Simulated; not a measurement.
Db2+, 103 electrons, occupied as [Rn] 5f14 6d2 7s1 (the NIST ground configuration).

Method: Dirac Kohn-Sham, LDA (Slater exchange, Perdew-Wang correlation), spin-unpolarised, spherical densities, point nucleus; open shells fill j = l - 1/2 first; computed with a radial shooting solver on a logarithmic mesh with Libxc functionals.

Energy parts (Ry):
total: -79545.5775
kinetic: 107705.3503
electron-nucleus: -214886.9778
Hartree: 28832.9765
exchange-correlation: -1196.9265

Orbitals (lengths in bohr, moments of r in powers of bohr):
orbital  occ.  eigenvalue (Ry)      <r>  small-component weight
1s1/2       2        -11885.82  0.01101                1.76e-01
2s1/2       2        -2342.912  0.04532                4.27e-02
2p1/2       2        -2266.578  0.03590                4.29e-02
2p3/2       4        -1709.062  0.04811                3.38e-02
3s1/2       2        -616.2098   0.1192                1.49e-02
3p1/2       2        -581.9537   0.1111                1.49e-02
3p3/2       4        -449.1065   0.1329                1.22e-02
3d3/2       4        -398.6378   0.1136                1.21e-02
3d5/2       6        -374.2581   0.1198                1.15e-02
4s1/2       2        -169.7700   0.2565                5.68e-03
4p1/2       2        -153.8637   0.2531                5.57e-03
4p3/2       4        -116.9993   0.2939                4.53e-03
4d3/2       4        -92.97588   0.2863                4.31e-03
4d5/2       6        -86.66727   0.2976                4.09e-03
4f5/2       6        -54.99680   0.2782                3.74e-03
4f7/2       8        -53.19469   0.2836                3.65e-03
5s1/2       2        -41.68951   0.5147                2.06e-03
5p1/2       2        -34.95373   0.5277                1.95e-03
5p3/2       4        -24.92716   0.6120                1.53e-03
5d3/2       4        -15.35275   0.6598                1.30e-03
5d5/2       6        -13.89868   0.6874                1.21e-03
6s1/2       2         -7.43016    1.110                5.27e-04
6p1/2       2         -5.30419    1.217                4.35e-04
6p3/2       4         -3.61539    1.480                2.92e-04
5f5/2       6         -3.09130   0.8879                7.47e-04
5f7/2       8         -2.84557   0.9144                7.11e-04
7s1/2       1         -1.53493    2.754                8.44e-05
6d3/2       2         -1.44130    2.101                1.37e-04
6d5/2       0         -1.33210    2.229                1.20e-04

The highest occupied level is 6d3/2 at -19.610 eV. The density falls to 0.001 e/bohr^3 at r = 4.08 bohr.

Run time: the calculation behind this took 0.42 s of wall time on one thread (processor not recorded).
